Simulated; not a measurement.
Nudged elastic band run: B9HN10

The input (input.yaml):

```yaml
crystal:
  lattice:
    - [7.53, 0.0, 0.0]
    - [-3.765, 6.521171, 0.0]
    - [0.0, 0.0, 12.0]
  atoms:
    - { symbol: B, position: [0.00089053, 0.00234242, 0.0841167] }
    - { symbol: "N", position: [0.22405945, 0.11346677, 0.07704804] }
    - { symbol: B, position: [0.00644342, 0.3374006, 0.0832347] }
    - { symbol: "N", position: [0.22882452, 0.44859244, 0.08298906] }
    - { symbol: B, position: [0.00089242, 0.66703733, 0.0840605] }
    - { symbol: "N", position: [0.22406206, 0.77903008, 0.0772818] }
    - { symbol: B, position: [0.3238834, -0.00386311, 0.06869615] }
    - { symbol: "N", position: [0.55171583, 0.11004871, 0.06595345] }
    - { symbol: B, position: [0.33917909, 0.33748308, 0.08655407] }
    - { symbol: "N", position: [0.55859852, 0.44641898, 0.10033949] }
    - { symbol: B, position: [0.33920591, 0.67010173, 0.08664527] }
    - { symbol: "N", position: [0.55855917, 0.78050086, 0.10045571] }
    - { symbol: B, position: [0.67260022, 0.00675495, 0.10346599] }
    - { symbol: "N", position: [0.8959271, 0.11603781, 0.08604649] }
    - { symbol: B, position: [0.67260838, 0.33425109, 0.1030175] }
    - { symbol: "N", position: [0.89588344, 0.44829516, 0.0857515] }
    - { symbol: B, position: [0.66902506, 0.66871625, 0.09842909] }
    - { symbol: "N", position: [0.89179506, 0.78011611, 0.09037565] }
    - { symbol: "N", position: [0.61391065, 0.14095142, 0.18925195] }
    - { symbol: H, position: [0.48286948, 0.07541113, 0.23711958] }
basis:
  ecutwfc: 420.0
kpoints:
  mp_grid: { grid: [2, 2, 1] }
hamiltonian:
  xc: lda
scf:
  occupations: { method: gaussian, width: 0.05 }
  lower_state_search: "off"
neb:
  images: 7
  f_tol: 0.05
  initial_path: idpp
  max_iterations: 14
  final_atoms:
    - { symbol: B, position: [0.00235482, -0.01149089, 0.08647226] }
    - { symbol: "N", position: [0.21893467, 0.10437671, 0.08220453] }
    - { symbol: B, position: [0.00117175, 0.33617743, 0.08909676] }
    - { symbol: "N", position: [0.21839625, 0.43729765, 0.08398544] }
    - { symbol: B, position: [-0.00151066, 0.65963139, 0.08221699] }
    - { symbol: "N", position: [0.21883366, 0.76927339, 0.08146374] }
    - { symbol: B, position: [0.34043643, -0.00298392, 0.08248804] }
    - { symbol: "N", position: [0.5579415, 0.10628018, 0.02010196] }
    - { symbol: B, position: [0.33037379, 0.32674889, 0.08339586] }
    - { symbol: "N", position: [0.55002816, 0.43659645, 0.08326639] }
    - { symbol: B, position: [0.32952361, 0.65967353, 0.08243847] }
    - { symbol: "N", position: [0.55002233, 0.76914017, 0.08435459] }
    - { symbol: B, position: [0.64860854, -0.00551105, 0.0879225] }
    - { symbol: "N", position: [0.88531644, 0.10460928, 0.10965117] }
    - { symbol: B, position: [0.65734228, 0.31595967, 0.08438399] }
    - { symbol: "N", position: [0.88639259, 0.43714027, 0.08561751] }
    - { symbol: B, position: [0.66042781, 0.65812252, 0.08372173] }
    - { symbol: "N", position: [0.8851848, 0.77031424, 0.08316081] }
    - { symbol: "N", position: [0.54709881, 0.1021187, 0.1503621] }
    - { symbol: H, position: [0.88349295, 0.1005998, 0.19619511] }
  order_check: false
```

Run as:

```bash
$ dft run input.yaml --threads 1 --pin off --max-ram 3072MiB --backend cpu --events-out ev --progress --plain --runs-dir out
```

Output, in part (warnings, iteration lines):

```
NEB end point (image 0): max|allowed force component| = 2.757e-2 eV/Å (the criterion of neb.relax_end_points is 1.000e-2)
NEB end point (image 8): max|allowed force component| = 1.385e-2 eV/Å (the criterion of neb.relax_end_points is 1.000e-2)
NEB iter   1: max|band force component| = 5.833e0 eV/Å  barrier→ = 4.5284 eV  barrier← = 3.3986 eV  Δτ_max = 0.2000 Å  (79 SCF iters)
NEB iter   2: max|band force component| = 4.650e0 eV/Å  barrier→ = 3.5637 eV  barrier← = 2.4339 eV  Δτ_max = 0.2000 Å  (57 SCF iters)
NEB iter   3: max|band force component| = 8.551e0 eV/Å  barrier→ = 2.7555 eV  barrier← = 1.6257 eV  Δτ_max = 0.1042 Å  (57 SCF iters)
NEB iter   4: max|band force component| = 3.386e0 eV/Å  barrier→ = 2.5294 eV  barrier← = 1.3996 eV  Δτ_max = 0.2000 Å  (55 SCF iters)
NEB iter   5: max|band force component| = 2.193e0 eV/Å  barrier→ = 2.2787 eV  barrier← = 1.1489 eV  Δτ_max = 0.2000 Å  (57 SCF iters)
NEB iter   6: max|band force component| = 2.347e0 eV/Å  barrier→ = 2.3320 eV  barrier← = 1.2022 eV  Δτ_max = 0.1023 Å  (58 SCF iters)
NEB iter   7: max|band force component| = 9.765e-1 eV/Å  barrier→ = 2.1989 eV  barrier← = 1.0691 eV  Δτ_max = 0.1997 Å  (53 SCF iters)
NEB iter   8: max|band force component| = 8.157e-1 eV/Å  barrier→ = 2.0898 eV  barrier← = 0.9600 eV  Δτ_max = 0.1026 Å  (53 SCF iters)
NEB iter   9: max|band force component| = 5.552e-1 eV/Å  barrier→ = 2.0570 eV  barrier← = 0.9272 eV  Δτ_max = 0.1027 Å  (49 SCF iters)
NEB iter  10: max|band force component| = 6.014e-1 eV/Å  barrier→ = 2.0234 eV  barrier← = 0.8936 eV  Δτ_max = 0.0503 Å  (48 SCF iters)
NEB iter  11: max|band force component| = 1.512e0 eV/Å  barrier→ = 1.9939 eV  barrier← = 0.8641 eV  CI = image 6  Δτ_max = 0.0997 Å  (46 SCF iters)
NEB iter  12: max|band force component| = 4.447e-1 eV/Å  barrier→ = 2.0997 eV  barrier← = 0.9698 eV  CI = image 6  Δτ_max = 0.1996 Å  (46 SCF iters)
NEB iter  13: max|band force component| = 3.976e-1 eV/Å  barrier→ = 2.1110 eV  barrier← = 0.9812 eV  CI = image 6  Δτ_max = 0.1990 Å  (49 SCF iters)
NEB iter  14: max|band force component| = 7.456e-1 eV/Å  barrier→ = 2.1046 eV  barrier← = 0.9748 eV  CI = image 6  Δτ_max = 0.1002 Å  (52 SCF iters)
Error: NEB band did not converge after 14 iterations: max|band force component| = 7.46e-1 eV/Å (threshold 5.0e-2); raise `neb.max_iterations` in a new run, which can start from the last band evaluated (`neb.initial_path`, with `crystal.atoms` and `neb.final_atoms` set to its first and last images), …
```

It did not converge within its limit. The band didn't meet its force threshold, so its energies are provisional: the largest band force was still 0.75 eV/Å, and over the last iterations the top moved between 2.10 and 2.11 eV. Inner images lie below an end point, which means an intermediate or an end that isn't the lowest structure nearby. Limits of this set-up: slab without dipole correction, open-shell adsorbate without spin.

Final band (atoms are numbered from 1 in the order of the input):

```
image  path coordinate (Å)  energy (eV)  N19–H20 (Å)  B7–N19 (Å)  N14–H20 (Å)
    0                 0.00         0.00         1.03        2.38         3.48
    1                 0.83        -0.18         1.03        2.43         3.82
    2                 1.61         0.17         1.01        2.41         3.50
    3                 2.36        -0.03         1.01        2.23         3.02
    4                 3.12        -0.20         1.03        2.33         2.42
    5                 3.87         0.37         1.06        2.02         2.03
    6                 4.63         2.10         1.54        1.67         1.28
    7                 5.22         1.45         2.08        1.57         1.05
    8                 5.81         1.13         2.60        1.57         1.04
```

Time of the run: 9.9 min on 1 thread of Arm Neoverse V2 (shared host), peak memory 0.99 GiB.
